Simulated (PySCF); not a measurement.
# How methods differ on the fine-structure interval of Bk⁸⁸⁺

Bk⁸⁸⁺ [He] 2s2 2p5 [2p1/2^2 2p3/2^3, M_J = 3/2] → Bk⁸⁸⁺ [He] 2s2 2p5 [2p1/2^1 2p3/2^4, M_J = 1/2], as a difference of total energies. All numbers are calculated (PySCF 2.14, the two-component X2C-1e Hamiltonian, in an uncontracted even-tempered set (16 s from 90 bohr⁻², ratio 2.4; 14 p from 120 bohr⁻², ratio 2.4; 5 d from 390 bohr⁻², ratio 2.6; 4 f from 590 bohr⁻², ratio 2.6)). Correlated levels: nothing frozen; the 26 highest virtual spinors dropped. "Screened" scales the spin-orbit matrix elements by Boettger's factors to mimic the two-electron term; Breit and QED terms are absent.

| method | fine-structure interval (cm⁻¹) |
| --- | --- |
| GHF (screened spin-orbit) | 41476000 |
| GMP2 (screened spin-orbit) | 41479000 |
| GHF (bare spin-orbit) | 42584000 |
